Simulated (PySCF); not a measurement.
C₆H₆O, SMILES C1C(C)=C(C#C)O1.

Coordinates come from a r2SCAN-D4/def2-SVP optimisation. The structure was generated by enumeration, and PubChem lists no compound with its InChIKey, so it may never have been made.

Two levels are set side by side: PBE/def2-TZVP (PySCF) and B3LYP/def2-TZVP (PySCF). Same geometry, gas phase. Differences are taken from unrounded values.

| quantity | PBE |
|---|---|
| orbital gap (eV) | 3.45 |
| highest occupied level (eV) | -5.13 |
| lowest empty level (eV) | -1.67 |
| dipole moment (D) | 1.89 |
| mean polarisability (bohr³) | 78.6 |

**Question.** These are the PBE values. What does B3LYP give? (The exact figures need the calculation; the answer reports its results.)

**Answer.** 
| quantity | B3LYP | PBE minus B3LYP |
|---|---|---|
| orbital gap (eV) | 5.02 | -1.56 |
| highest occupied level (eV) | -6.04 | 0.92 |
| lowest empty level (eV) | -1.03 | -0.65 |
| dipole moment (D) | 2.03 | -0.13 |
| mean polarisability (bohr³) | 76.7 | 1.9 |

PBE's occupied levels lie high since its potential decays too fast outside the molecule; exact exchange lowers them and widens the gap. Differences between two approximate levels are no errors against the true value.

Rough cost on one machine, each run with all the roots and properties that it gave: B3LYP against PBE within a factor of 2.
